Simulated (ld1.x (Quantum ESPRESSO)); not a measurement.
# Cutoff test, uranium (U), TM semilocal

uranium (U), norm-conserving Troullier–Martins (semilocal form), made with ld1.x (Quantum ESPRESSO) 7.5 (PW91, scalar-relativistic). Core [Rn], reference 5f4 6d0 7s2 7p0. Waves: 7s (bound): rc 3.70 bohr; 6d (bound, empty): rc 4.20 bohr; 5f (bound): rc 1.20 bohr; 7p (bound, empty): rc 4.15 bohr. Local part: the p channel. Core correction: none.

The pseudo-atom Hamiltonian at the reference potential is diagonalised in spherical Bessel functions j_l(qr) that vanish at 20 bohr, with q² up to the cutoff. All-electron valence levels (Ry): 7s -0.2842, 6d -0.1210, 5f -0.0622, 7p -0.0786.

Problem. How do the lowest levels (Ry) of each channel move with the cutoff, and are there ghosts?

Solution.

| cutoff (Ry) | s #1 | s #2 | d #1 | d #2 | f #1 | f #2 | p #1 | Σ f·Δε (mRy) |
| --- | --- | --- | --- | --- | --- | --- | --- | --- |
| 8 | -0.2839 | -0.0041 | -0.1197 | 0.0496 | 0.0918 | 0.1944 | -0.0785 | 616.1 |
| 15 | -0.2841 | -0.0041 | -0.1209 | 0.0494 | 0.0917 | 0.1936 | -0.0785 | 615.2 |
| 30 | -0.2842 | -0.0041 | -0.1210 | 0.0494 | 0.0914 | 0.1911 | -0.0785 | 614.1 |
| 45 | -0.2842 | -0.0041 | -0.1210 | 0.0494 | 0.0906 | 0.1769 | -0.0785 | 610.9 |
| 60 | -0.2842 | -0.0041 | -0.1210 | 0.0494 | 0.0806 | 0.1063 | -0.0785 | 570.7 |
| 90 | -0.2842 | -0.0041 | -0.1210 | 0.0494 | -0.0330 | 0.0933 | -0.0785 | 116.5 |
| 140 | -0.2842 | -0.0041 | -0.1210 | 0.0494 | -0.0617 | 0.0931 | -0.0785 | 1.8 |
| 200 | -0.2842 | -0.0041 | -0.1210 | 0.0494 | -0.0621 | 0.0931 | -0.0785 | 0.1 |
| 400 | -0.2842 | -0.0041 | -0.1210 | 0.0494 | -0.0621 | 0.0931 | -0.0785 | 0.0 |

Result: no extra level below or beside the all-electron valence levels (s, d, f, p tested); the semilocal form is local in each channel, so this says nothing of the separable form that plane-wave codes build from it; 10 mRy is reached at 140 Ry and 1 mRy at 160 Ry.

1 of 7 tests not solved or not reliable.

The calculation behind this needed 3.3 s of wall time on one thread (processor not recorded).
